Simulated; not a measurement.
The gradient vanishes at this geometry of CH4F2Si.

```xyz
8

C     -0.9818     0.0283     0.1651
Si     0.8431     0.0270    -0.1484
F      1.6145    -0.5926     1.1219
F      1.1796    -0.9170    -1.4087
H     -1.3461    -0.9910     0.3581
H     -1.2229     0.6526     1.0378
H     -1.5225     0.4297    -0.7044
H      1.4358     1.3630    -0.4216
```
Charge 0, spin multiplicity 1.

**Question.** Minimum or saddle, according to PBE/def2-TZVP, restricted as run?

**Answer.** Minimum. Modes (cm⁻¹): 136, 216, 268, 325, 649, 721, 751, 815, 820, 901, 927, 1244, 1400, 1402, 2208, 2979, 3061, 3064.
